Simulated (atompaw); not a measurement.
## Scattering properties, PAW (atompaw) potential for potassium (K)

* Element: potassium (K)
* Generator: atompaw 4.2.0.5
* Type: PAW
* Functional: PBE
* Relativity: scalar-relativistic
* Frozen core: [Ar]
* Valence charge: 1
* Reference configuration: 3d0 4s0 4p1
* Partial waves: 4s (bound, empty): rc 3.00 bohr; 4s channel at 0.5 Ry: rc 3.00 bohr; 4p (bound): rc 3.00 bohr; 4p channel at 5.2 Ry: rc 3.00 bohr; 3d (bound, empty): rc 3.00 bohr; 3d channel at 0.6 Ry: rc 3.00 bohr
* Local potential: bessel scheme, radius 2.35 bohr
* Core correction: smooth core density matched at 1.65 bohr
* Augmentation charge: sinc compensation charge, radius 2.55 bohr; PAW radius 3.00 bohr; waves and projectors: custom polynom vanderbiltortho

The phase is arctan(r·u′/u) with u = r·R(r), unwrapped; energies in Ry, scanned from -2 to 5 Ry. A pole is an energy at which the radial function vanishes at the test radius. The pseudo phase is shifted by a multiple of π to meet the all-electron one at the reference energy, and phase errors are pseudo minus all-electron; the curves can meet again beyond the range given. Levels narrower than the energy grid can be missing from the lists of poles.

```
channel  radius (bohr)  reference energy (Ry)  poles, all-electron  poles, pseudo  unbroken range about the reference energy with phases within 0.05 rad  phase error 1 Ry above the reference energy (rad)
      s           3.01                  -0.22                 2.20    -0.81, 2.28                                                            -0.8 to 3.8                                             +0.000
      p           3.01                  -0.10          -1.39, 2.95     0.83, 3.60                                                            -0.8 to 0.2                                             -1.185
      d           3.01                  -0.03           0.52, 4.03     0.52, 4.38                                                              below 1.9                                             +0.000
```

Note: ghost state, extra bound levels that the all-electron valence spectrum of the same l lacks: s at -11.4 eV. A true bound ghost makes a file unfit for plane-wave use.

Phases in the p channel:

```
E (Ry)  all-electron  pseudo
 -2.00         1.246  -1.791
 -1.52        -1.005  -1.815
 -1.04        -1.778  -1.851
 -0.56        -1.888  -1.910
 -0.08        -2.039  -2.039
  0.40        -2.415  -2.837
  0.88        -3.552  -4.767
  1.36        -4.297  -5.104
  1.84        -4.526  -5.789
  2.32        -4.631  -7.229
  2.80        -4.696  -7.642
  3.28        -4.746  -7.791
  3.76        -4.792  -7.881
  4.24        -4.845  -7.959
  4.72        -4.920  -8.052
```

Run time: the atompaw run behind this needed 18 s (wall time) on one thread (processor not recorded).
